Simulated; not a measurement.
Results of a calculation; reference values are marked as such.
Kinetic energies: the exact non-interacting value of the Kohn-Sham orbitals and orbital-free approximations, in hartree. Species: Ne3+ [He] 2s2 2p3; Cn [Rn] 5f14 6d10 7s2; P3+ [Ne] 3s2; C3+ [He] 2s1. Level of theory: non-relativistic Kohn-Sham, exchange-only B88, spin-polarised, spherical densities, point nucleus (a radial shooting solver on a logarithmic mesh with Libxc functionals). Every spin shell is full or empty, so the densities are truly spherical. Functionals are evaluated on that one density, not self-consistently.

| functional | Ne3+ | Cn | P3+ | C3+ |
|---|---|---|---|---|
| exact | 124.083 | 40937.9 | 338.567 | 34.7122 |
| Thomas-Fermi | 113.37 | 39246 | 313.37 | 31.259 |
| von Weizsacker | 93.767 | 12934 | 211.66 | 32.809 |
| TF + vW | 207.14 | 52181 | 525.04 | 64.068 |
| TF + vW/9 | 123.79 | 40684 | 336.89 | 34.904 |
| TF + vW/5 | 132.13 | 41833 | 355.71 | 37.821 |
| LC94 | 124.24 | 40955 | 339.17 | 34.837 |
| APBEK | 124.33 | 40959 | 339.62 | 34.821 |
| revAPBEK | 125.04 | 41006 | 340.90 | 35.109 |
| Perdew 92 | 123.81 | 40686 | 336.94 | 34.911 |
| Thakkar | 124.23 | 40585 | 338.56 | 34.911 |
| Pearson | 120.64 | 40635 | 332.99 | 33.341 |
| LKT | 175.36 | 46681 | 446.16 | 54.106 |
| PG1 | 167.22 | 45400 | 425.99 | 51.563 |
| DePristo-Kress | 123.45 | 40856 | 338.76 | 34.677 |
| Ernzerhof | 125.44 | 40755 | 339.17 | 35.873 |

Timing: 4 timed runs behind this needed 0.06 to 0.34 s of wall time each, on one thread (processor not recorded).
